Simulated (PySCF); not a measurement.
C2H10Al2O2, singlet, geometry from GFN2-xTB (such geometries of metal compounds can be far from the true shape); MP2/6-31G (PySCF).

PySCF was given this input:
```python
from pyscf import gto, scf, mp

mol = gto.M(
    atom='''
Al    1.351902   -0.253928   -0.030638
Al   -1.351902    0.253928    0.030638
O     0.225722    1.195368    0.052758
C     0.489290    2.579659    0.209675
H     1.433324    2.713717    0.741415
H     0.558028    3.063339   -0.765964
H    -0.317610    3.042595    0.781097
H     2.086518   -0.407906    1.318008
H     2.032573   -0.365784   -1.411360
O    -0.225722   -1.195368   -0.052758
C    -0.489290   -2.579659   -0.209675
H    -1.433324   -2.713717   -0.741415
H     0.317610   -3.042595   -0.781097
H    -0.558028   -3.063339    0.765964
H    -2.032573    0.365784    1.411360
H    -2.086518    0.407906   -1.318008
''',
    basis='6-31g',
    charge=0,
    spin=0,
    verbose=5,
)

mf = scf.RHF(mol)
mf.kernel()

pt = mp.MP2(mf, frozen=15)
pt.kernel()
print('E(MP2) = %.10f' % pt.e_tot)
```

### Question
Predict the main parts of the log of this PySCF run.

### Answer

```
PySCF version 2.14.0

[INPUT] verbose = 5
[INPUT] max_memory = 4000
[INPUT] num. atoms = 16
[INPUT] num. electrons = 64
[INPUT] charge = 0
[INPUT] spin (= nelec alpha-beta = 2S) = 0
[INPUT] symmetry False subgroup None
[INPUT] Mole.unit = angstrom
[INPUT] Symbol           X                Y                Z      unit          X                Y                Z       unit  Magmom
[...]
[INPUT] ---------------- BASIS SET ----------------
[INPUT] l, kappa, [nprim/nctr], expnt,             c_1 c_2 ...
[INPUT] O
[...]
                                825.23495         0.0139501
                                188.04696         0.0684451
                                52.9645           0.2327143
                                16.89757          0.470193
                                5.7996353         0.3585209
[...]
                                3.5999336         -0.1480263
                                1.0137618         1.130767
[...]
                                3.5999336         0.3397528
                                1.0137618         0.7271586
[...]
[INPUT] Al
[...]
                                2098.75           0.0148599
                                477.705           0.0728494
                                134.36            0.24683
                                42.8709           0.487258
                                14.5189           0.323496
[...]
                                57.4419           -0.037408
                                18.2859           -0.114487
                                6.59914           0.115635
                                2.49049           0.612595
                                0.94454           0.393799
[...]
                                0.39759           0.00144583
                                0.160095          1.09279
[...]
                                57.4419           0.033199
                                18.2859           0.136282
                                6.59914           0.330476
                                2.49049           0.449146
                                0.94454           0.265704
[...]
                                0.39759           0.244533
                                0.160095          0.804934
[...]
[INPUT] C
[...]
                                457.36951         0.0140373
                                103.94869         0.0688426
                                29.210155         0.2321844
                                9.286663          0.4679413
                                3.163927          0.362312
[...]
                                1.8812885         -0.1608542
                                0.5442493         1.1434564
[...]
                                1.8812885         0.316424
                                0.5442493         0.7443083
[...]
[INPUT] H
[...]
                                2.8253937         0.23472695
                                0.6401217         0.81375733
[...]
nuclear repulsion = 388.487475128967
number of shells = 54
number of NR pGTOs = 220
number of NR cGTOs = 82
basis = 6-31g
ecp = {}

******** <class 'pyscf.scf.hf.RHF'> ********
method = RHF
initial guess = minao
damping factor = 0
level_shift factor = 0
DIIS = <class 'pyscf.scf.diis.CDIIS'>
diis_start_cycle = 1
diis_space = 8
diis_damp = 0
SCF conv_tol = 1e-09
SCF conv_tol_grad = None
SCF max_cycles = 50
direct_scf = True
direct_scf_tol = 1e-13
Set gradient conv threshold to 3.16228e-05
Initial guess from minao.
E1 = -1759.9756663151115  E2 = 655.7677530327718  Ecoul = 722.4269297912022  Exc = -66.65917675843036
init E= -715.720438153373
cond(S) = 549.477086193639
[...]
  mo_energy =
[-5.84430538e+01 -5.84430497e+01 -2.08182037e+01 -2.08174902e+01
 -1.13298280e+01 -1.13298208e+01 -4.89504245e+00 -4.89357736e+00
 -3.19457940e+00 -3.19150056e+00 -3.19140875e+00 -3.19117232e+00
 -3.18932812e+00 -3.18897951e+00 -1.77781805e+00 -1.67618358e+00
 -1.18518588e+00 -1.09537663e+00 -7.81456695e-01 -7.50276560e-01
[...]
  -0.67438932  -0.66149281  -0.64836245  -0.61788217  -0.55659124
  -0.51388808  -0.51202866  -0.50249143  -0.47707025  -0.45435262
  -0.41239804  -0.39221712   0.10099797   0.13460025   0.13918015
   0.15106122   0.19457695   0.20137479   0.23271244   0.25870182
   0.27964367   0.28451374   0.29263619   0.31306623   0.31402784
   0.31578767   0.33510717   0.34475842   0.3648991    0.37049668
   0.41921426   0.43971304   0.4611342    0.46970993   0.52303952
   0.5332176    0.7631635    0.79575899   0.82468191   0.84123101
   0.84856057   0.87508379   1.1596586    1.16861916   1.17206671
   1.18303818   1.19770725   1.22514701   1.24565976   1.25019819
   1.26711218   1.28995876   1.31280518   1.3375441    1.40890573
   1.46653686   1.4793345    1.50211539   1.54233249   1.69313487
   2.04800116   2.07609014]
E1 = -1762.7247274760648  E2 = 659.1333857178847  Ecoul = 726.0652781879195  Exc = -66.93189247003477
cycle= 7 E= -715.103866629213  delta_E= -1.92e-08  |g|= 3.78e-05  |ddm|= 0.000501
[...]
  mo_energy =
[-58.46719395 -58.46719083 -20.58400182 -20.58400077 -11.30514348
 -11.30514234  -4.89311523  -4.89307137  -3.2076611   -3.20714183
  -3.2064074   -3.20634487  -3.20630797  -3.2062651   -1.38409232
  -1.35923423  -0.97155114  -0.94314479  -0.70552353  -0.70334528
  -0.67437973  -0.6614855   -0.64835564  -0.61786583  -0.55658588
  -0.51388247  -0.51201954  -0.50248757  -0.47706468  -0.45434682
  -0.41239606  -0.39221522   0.10100078   0.13460197   0.13918131
   0.15106094   0.19458011   0.20137717   0.23271345   0.25870499
   0.27964715   0.28451607   0.29263843   0.31306935   0.31402942
   0.31579023   0.33510931   0.34476132   0.36490419   0.37050084
   0.4192179    0.43971808   0.46113949   0.46971548   0.52304885
   0.53322621   0.76316798   0.79576371   0.82468906   0.84123847
   0.84856497   0.8750876    1.15966257   1.16862256   1.17206927
   1.18304102   1.1977104    1.22514999   1.24566367   1.25020241
   1.26711219   1.28996518   1.31280335   1.3375432    1.4089025
   1.46654171   1.47934748   1.50212467   1.54234121   1.69314961
   2.04801157   2.07609988]
E1 = -1762.7245989672597  E2 = 659.1332572082828  Ecoul = 726.0651362872229  Exc = -66.93187907894014
cycle= 8 E= -715.10386663001  delta_E= -7.97e-10  |g|= 7.5e-06  |ddm|= 9.17e-05
[...]
  mo_energy =
[-58.46719898 -58.46719585 -20.58400549 -20.58400444 -11.30514385
 -11.30514271  -4.89311921  -4.89307534  -3.20766512  -3.20714584
  -3.20641138  -3.20634885  -3.20631196  -3.20626908  -1.3840954
  -1.35923715  -0.97155212  -0.94314554  -0.70552492  -0.70334718
  -0.67438115  -0.66148709  -0.64835684  -0.6178675   -0.55658654
  -0.51388407  -0.51202094  -0.50248879  -0.47706705  -0.45434825
  -0.41239705  -0.39221658   0.10099992   0.13460133   0.13918055
   0.15106055   0.19457943   0.20137632   0.2327131    0.25870394
   0.27964689   0.28451585   0.2926378    0.31306919   0.31402833
   0.31579007   0.33510916   0.34476068   0.36490376   0.3705001
   0.41921615   0.43971674   0.46113784   0.46971388   0.52304619
   0.53322416   0.76316766   0.79576352   0.82468827   0.84123755
   0.84856485   0.8750875    1.15966236   1.16862267   1.17206937
   1.18304103   1.19771042   1.22515006   1.24566341   1.25020212
   1.26711133   1.28996266   1.31280295   1.33754281   1.40890215
   1.46653948   1.47934494   1.50212249   1.54233913   1.69314622
   2.04800924   2.07609826]
E1 = -1762.724620286606  E2 = 659.1332785275978  Ecoul = 726.0651597888907  Exc = -66.93188126129292
Extra cycle  E= -715.103866630041  delta_E= -3.14e-11  |g|= 3.22e-06  |ddm|= 1.3e-05
converged SCF energy = -715.103866630041

******** <class 'pyscf.mp.mp2.RMP2'> ********
nocc = 17, nmo = 67
frozen orbitals 15
transform (ia|jb) incore
E(RMP2) = -715.553092687661  E_corr = -0.449226057620072
E(SCS-RMP2) = -715.560253336739  E_corr = -0.45638670669774
E_corr(same-spin) = -0.0954052643611691
E_corr(oppo-spin) = -0.353820793258903
E(MP2) = -715.5530926877
```
